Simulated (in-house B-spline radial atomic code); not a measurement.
Inner levels of rutherfordium as electrons are removed. A shift is the extra binding of the orbital against the neutral atom ([Rn] 5f14 6d3/2(2) 7s2). The density at the nucleus is averaged over the nuclear charge. Computed with a B-spline radial code for spherical atoms: Dirac-Hartree-Fock, jj configuration that fills j = l - 1/2 first, finite nuclei.

For ions that NIST doesn't list, the configuration is carried over from the isoelectronic series.

A number in brackets counts the electrons of a j subshell.

| ion | configuration | shift of 4p3/2 (eV) | shift of 3s1/2 (eV) | shift of 4s1/2 (eV) | radius of 4p3/2 (bohr) | radius of 3s1/2 (bohr) | radius of 4s1/2 (bohr) | Σ<r²> (bohr²) | change of density at nucleus (bohr⁻³) |
| --- | --- | --- | --- | --- | --- | --- | --- | --- | --- |
| Rf37+ | [Kr] 4d10 4f14 5s2 5p1/2(2) 5p3/2(3) | 1165.37 | 1220.54 | 1176.09 | 0.29314 | 0.12114 | 0.25922 | 5.382 | 4848.3 |
| Rf38+ | [Kr] 4d10 4f14 5s2 5p1/2(2) 5p3/2(2) | 1214.19 | 1273.96 | 1225.95 | 0.2929 | 0.12113 | 0.25911 | 5.0085 | 6255.1 |
| Rf39+ | [Kr] 4d10 4f14 5s2 5p1/2(2) 5p3/2(1) | 1263.42 | 1327.92 | 1276.26 | 0.29265 | 0.12112 | 0.259 | 4.6422 | 7687.7 |
| Rf40+ | [Kr] 4d10 4f14 5s2 5p1/2(2) | 1313.06 | 1382.43 | 1327 | 0.2924 | 0.1211 | 0.25888 | 4.283 | 9147 |
| Rf41+ | [Kr] 4d10 4f14 5s2 5p1/2(1) | 1367.84 | 1442.38 | 1382.59 | 0.29197 | 0.12108 | 0.25868 | 3.9893 | 6116.3 |
| Rf42+ | [Kr] 4d10 4f14 5s2 | 1423.06 | 1502.93 | 1438.64 | 0.29153 | 0.12106 | 0.25847 | 3.7012 | 2990.5 |
| Rf43+ | [Kr] 4d10 4f14 5s1 | 1478.58 | 1563.26 | 1494.06 | 0.29102 | 0.12106 | 0.25856 | 3.4237 | -22600.8 |
| Rf44+ | [Kr] 4d10 4f14 | 1534.5 | 1624.1 | 1549.89 | 0.29051 | 0.12105 | 0.25842 | 3.151 | -48813.2 |
| Rf45+ | [Kr] 4d10 4f5/2(6) 4f7/2(7) | 1610.57 | 1717.54 | 1630.57 | 0.28932 | 0.12102 | 0.25769 | 3.0303 | -47425.2 |
| Rf46+ | [Kr] 4d10 4f5/2(6) 4f7/2(6) | 1687.45 | 1812.33 | 1712.12 | 0.28813 | 0.12099 | 0.25695 | 2.9131 | -45991.8 |
| Rf47+ | [Kr] 4d10 4f5/2(6) 4f7/2(5) | 1765.13 | 1908.47 | 1794.53 | 0.28694 | 0.12096 | 0.2562 | 2.7995 | -44513.1 |
| Rf48+ | [Kr] 4d10 4f5/2(6) 4f7/2(4) | 1843.6 | 2005.96 | 1877.79 | 0.28574 | 0.12093 | 0.25544 | 2.6892 | -42988.8 |
| Rf49+ | [Kr] 4d10 4f5/2(6) 4f7/2(3) | 1922.86 | 2104.79 | 1961.89 | 0.28455 | 0.12089 | 0.25468 | 2.5821 | -41418.9 |
| Rf50+ | [Kr] 4d10 4f5/2(6) 4f7/2(2) | 2002.9 | 2204.95 | 2046.82 | 0.28336 | 0.12085 | 0.25391 | 2.478 | -39803.6 |
| Rf51+ | [Kr] 4d10 4f5/2(6) 4f7/2(1) | 2083.72 | 2306.42 | 2132.58 | 0.28216 | 0.12081 | 0.25314 | 2.3769 | -38142.8 |

Time and hardware: 16 timed runs behind this took 0.54 to 1.8 s of wall time each (median 0.85 s), on one thread (processor not recorded).
